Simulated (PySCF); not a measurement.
## Gas-phase XPS of Cu(THT)F, computed

Cu(THT)F, C4H8CuFS (singlet state).
Geometry (PBE0-D3(BJ)/def2-SVP, Å), atoms numbered from 1 in this order:
```xyz
15
C4H8CuFS angstrom
Cu    -1.5686   -0.7823   -1.9873
S     -1.4121   -0.7203    0.1802
C     -0.9150    1.0433    0.4538
C      0.5724    1.0271    0.7987
C      1.2019   -0.1730    0.1010
C      0.2986   -1.3533    0.4085
H     -1.5398    1.4558    1.2575
H     -1.1257    1.5939   -0.4718
H      1.0458    1.9759    0.5048
H      0.6989    0.9235    1.8887
H      1.2355   -0.0112   -0.9893
H      2.2308   -0.3594    0.4461
H      0.4368   -2.2140   -0.2587
H      0.3989   -1.6897    1.4518
F     -1.5913   -0.7924   -3.7401
```

Level of theory: delta-SCF UKS SCAN, pcX-2 on the ionised atom (unc-x2c-TZVPall on a metal), pcseg-1 elsewhere, spin-free X2C in PySCF. Each binding energy is the total energy of the core-ionised species, with the hole localised on one atom, minus that of the ground state; both are solved self-consistently, so orbital relaxation is included.

**Question.** What binding energy does each computed site have?

**Answer.** 
```json
{"atom(s)": "S2", "environment": "sulfur bonded to 2 C and Cu", "level": "S 1s", "binding energy (eV)": "2478.22", "2p1/2 (eV)": "–", "above the level's lowest (eV)": "0.00", "count": "1"}
{"atom(s)": "Cu1", "environment": "copper bonded to F and S", "level": "Cu 2p3/2", "binding energy (eV)": "937.87", "2p1/2 (eV)": "958.53", "above the level's lowest (eV)": "0.00", "count": "1"}
{"atom(s)": "F15", "environment": "fluorine bonded to Cu", "level": "F 1s", "binding energy (eV)": "688.26", "2p1/2 (eV)": "–", "above the level's lowest (eV)": "0.00", "count": "1"}
{"atom(s)": "C3/C6", "environment": "carbon bonded to C, S and 2 H", "level": "C 1s", "binding energy (eV)": "291.73", "2p1/2 (eV)": "–", "above the level's lowest (eV)": "+0.13", "count": "2"}
{"atom(s)": "C4/C5", "environment": "carbon bonded to 2 C and 2 H", "level": "C 1s", "binding energy (eV)": "291.60", "2p1/2 (eV)": "–", "above the level's lowest (eV)": "0.00", "count": "2"}
```

The 2 C 1s values lie within 0.13 eV of each other; Gaussian lines of 0.5 eV full width would blend them into one maximum.

**Question.** Which effective nuclear charge Zeff reproduces each element's mean 1s value in the hydrogen-like formula E = 13.606 eV × Zeff²?

**Answer.** C (Z = 6): mean 291.7 eV, Zeff = 4.63, Z − Zeff = 1.37; F (Z = 9): mean 688.3 eV, Zeff = 7.11, Z − Zeff = 1.89; S (Z = 16): mean 2478.2 eV, Zeff = 13.50, Z − Zeff = 2.50. Means run over the listed sites, weighted by atom count.

**Question.** Which photon wavelength matches the S 1s of S2 threshold?

**Answer.** λ = hc/E = 12398.42 eV Å / 2478.22 eV = 5.003 Å.

One atom of each set of topologically equivalent atoms was ionised and stands for the set; in this conformer not all members are related by symmetry, and their own values weren't computed. Not every level is listed. The 2p values aren't plain energy differences: one relaxed spin-free 2p hole is combined with a matrix within the shell (ground-state 2p orbital-energy differences and spin–orbit coupling). 2p3/2, the mean of its two sublevels, lies a third of the splitting below the shell's mean and 2p1/2 two thirds above it; the statistical areas are 2:1. 2p1/2 minus 2p3/2 (ligand field included): Cu 20.65 eV. Satellites of the metal's 2p lines aren't described. Isolated species at its PBE0-D3(BJ)/def2-SVP geometry, gas phase. Metal 2p energies of this one-determinant scheme are less reliable than its 1s energies.

The PySCF run behind this (15 atoms in its input) took 77 s of wall time on one thread of Arm Neoverse V1, with a peak memory of 0.79 GiB. The host was shared with other jobs, which can slow a run.
